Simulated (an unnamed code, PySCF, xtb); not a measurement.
Breaking the B1–H2 bond in BH6N (SMILES B.N) (multiplicity 1 held, fragments rigid). Energies count from the point at 1.208 Å.
Geometry at that point (charge 0, multiplicity 1):
| atom | x (Å) | y (Å) | z (Å) |
|---|---|---|---|
| B | 0.2411 | 0.7165 | 0.5414 |
| H | 1.0605 | 0.2665 | 1.3068 |
| H | 0.6902 | 1.5428 | -0.2170 |
| H | -0.7851 | 1.0601 | 1.0786 |
| N | -0.1889 | -0.5612 | -0.4241 |
| H | -0.5824 | -1.3176 | 0.1283 |
| H | 0.6167 | -0.9253 | -0.9248 |
| H | -0.8834 | -0.2803 | -1.1103 |

Restricted levels (R-, RO-) in cc, def2 and unpolarised 6-31G sets keep to the state of the molecule at rest. Levels need not reach the same state.

Rows in 6-31G* carry no dispersion term and start afresh at each structure (6-31G* with six Cartesian d functions).

Codes used: unnamed code; PySCF for 6-31G* rows; xtb for the GFN methods.  The GFN methods have no spin term and hold the electronic entropy of 300 K.

One of these levels gives 5.242 eV for the energy at R = 3.866 Å. Which one is it?
(A) R-BP86/6-31G*
(B) R-wB97X-V/cc-pVTZ
(C) GFN2-xTB

A, R-BP86/6-31G*. The others give 4.756 (GFN2-xTB), 6.112 (R-wB97X-V/cc-pVTZ)

Doubts at one or more of the structures used: a restricted determinant that unrestricted orbitals would lower (R-BP86/6-31G*, R-wB97X-V/cc-pVTZ).
